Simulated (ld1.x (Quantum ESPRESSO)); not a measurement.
## Logarithmic derivatives: chromium, TM

- Element: chromium (Cr)
- Generator: ld1.x (Quantum ESPRESSO) 7.5
- Type: norm-conserving Troullier–Martins (Kleinman–Bylander form)
- Functional: PBE
- Relativity: scalar-relativistic
- Frozen core: [Ne]
- Valence charge: 14
- Reference configuration: 3s2 3p6 3d5 4s1 4p0
- Partial waves: 3s (bound): rc 0.95 bohr; 3p (bound): rc 0.95 bohr; 3d (bound): rc 1.15 bohr; 4f channel at 0.35 Ry: rc 1.10 bohr
- Local potential: all-electron potential smoothed inside 1.00 bohr (lloc = -1)
- Core correction: Bessel-smoothed model core, default radius (core density twice the valence density)

Occupied shells without a wave of their own: 4s. They enter only through the test configuration that unscreens the potential, and ld1.x also counts them in the model core charge.

The phase is arctan(r·u′/u) with u = r·R(r), unwrapped; energies in Ry, scanned from -7 to 5 Ry. A pole is an energy at which the radial function vanishes at the test radius. The pseudo phase is shifted by a multiple of π to meet the all-electron one at the reference energy, and phase errors are pseudo minus all-electron; the curves can meet again beyond the range given. Levels narrower than the energy grid can be missing from the lists of poles.

Question: For each channel, where are the poles, and over which energies does the pseudopotential scatter like the atom?

Answer:

```tsv
channel	radius (bohr)	reference energy (Ry)	poles, all-electron	poles, pseudo	unbroken range about the reference energy with phases within 0.05 rad	phase error 1 Ry above the reference energy (rad)
s	1.26	-5.44	-2.50	-2.54	below 4.6	-0.001
p	1.26	-3.34	-0.08	-0.11	the whole range	-0.000
d	1.26	-0.21	3.13	3.20	the whole range	+0.002
f	1.26	0.35	none	none	the whole range	+0.000
```

ld1.x takes every shell without a wave as core, so the model core holds the 4s electrons as well and exchange and correlation see them twice. This cancels in the reference configuration, but the file is broken for other ones, and its errors say nothing about a proper core correction.

Phases in the d channel:

```json
{"E (Ry)": "-7.00", "all-electron": "1.249", "pseudo": "1.250"}
{"E (Ry)": "-6.74", "all-electron": "1.242", "pseudo": "1.242"}
{"E (Ry)": "-6.48", "all-electron": "1.234", "pseudo": "1.234"}
{"E (Ry)": "-6.22", "all-electron": "1.225", "pseudo": "1.226"}
{"E (Ry)": "-5.96", "all-electron": "1.216", "pseudo": "1.216"}
{"E (Ry)": "-5.70", "all-electron": "1.206", "pseudo": "1.206"}
{"E (Ry)": "-5.44", "all-electron": "1.194", "pseudo": "1.195"}
{"E (Ry)": "-5.18", "all-electron": "1.182", "pseudo": "1.183"}
{"E (Ry)": "-4.92", "all-electron": "1.169", "pseudo": "1.170"}
{"E (Ry)": "-4.66", "all-electron": "1.154", "pseudo": "1.155"}
{"E (Ry)": "-4.40", "all-electron": "1.137", "pseudo": "1.138"}
{"E (Ry)": "-4.14", "all-electron": "1.119", "pseudo": "1.120"}
{"E (Ry)": "-3.88", "all-electron": "1.097", "pseudo": "1.099"}
{"E (Ry)": "-3.62", "all-electron": "1.073", "pseudo": "1.075"}
{"E (Ry)": "-3.36", "all-electron": "1.045", "pseudo": "1.047"}
{"E (Ry)": "-3.10", "all-electron": "1.013", "pseudo": "1.014"}
{"E (Ry)": "-2.84", "all-electron": "0.974", "pseudo": "0.976"}
{"E (Ry)": "-2.58", "all-electron": "0.928", "pseudo": "0.930"}
{"E (Ry)": "-2.32", "all-electron": "0.872", "pseudo": "0.873"}
{"E (Ry)": "-2.06", "all-electron": "0.802", "pseudo": "0.803"}
{"E (Ry)": "-1.80", "all-electron": "0.713", "pseudo": "0.715"}
{"E (Ry)": "-1.54", "all-electron": "0.600", "pseudo": "0.602"}
{"E (Ry)": "-1.28", "all-electron": "0.453", "pseudo": "0.455"}
{"E (Ry)": "-1.02", "all-electron": "0.265", "pseudo": "0.266"}
{"E (Ry)": "-0.76", "all-electron": "0.034", "pseudo": "0.034"}
{"E (Ry)": "-0.50", "all-electron": "-0.227", "pseudo": "-0.227"}
{"E (Ry)": "-0.24", "all-electron": "-0.487", "pseudo": "-0.487"}
{"E (Ry)": "0.02", "all-electron": "-0.715", "pseudo": "-0.715"}
{"E (Ry)": "0.28", "all-electron": "-0.900", "pseudo": "-0.899"}
{"E (Ry)": "0.54", "all-electron": "-1.044", "pseudo": "-1.043"}
{"E (Ry)": "0.80", "all-electron": "-1.156", "pseudo": "-1.154"}
{"E (Ry)": "1.06", "all-electron": "-1.243", "pseudo": "-1.242"}
{"E (Ry)": "1.32", "all-electron": "-1.313", "pseudo": "-1.311"}
{"E (Ry)": "1.58", "all-electron": "-1.370", "pseudo": "-1.367"}
{"E (Ry)": "1.84", "all-electron": "-1.417", "pseudo": "-1.414"}
{"E (Ry)": "2.10", "all-electron": "-1.457", "pseudo": "-1.454"}
{"E (Ry)": "2.36", "all-electron": "-1.491", "pseudo": "-1.487"}
{"E (Ry)": "2.62", "all-electron": "-1.521", "pseudo": "-1.517"}
{"E (Ry)": "2.88", "all-electron": "-1.548", "pseudo": "-1.543"}
{"E (Ry)": "3.14", "all-electron": "-1.571", "pseudo": "-1.566"}
{"E (Ry)": "3.40", "all-electron": "-1.593", "pseudo": "-1.587"}
{"E (Ry)": "3.66", "all-electron": "-1.613", "pseudo": "-1.607"}
{"E (Ry)": "3.92", "all-electron": "-1.631", "pseudo": "-1.624"}
{"E (Ry)": "4.18", "all-electron": "-1.649", "pseudo": "-1.641"}
{"E (Ry)": "4.44", "all-electron": "-1.665", "pseudo": "-1.657"}
{"E (Ry)": "4.70", "all-electron": "-1.681", "pseudo": "-1.672"}
{"E (Ry)": "4.96", "all-electron": "-1.696", "pseudo": "-1.686"}
```

Run time: the run behind this took 1.6 s on one thread (processor not recorded).
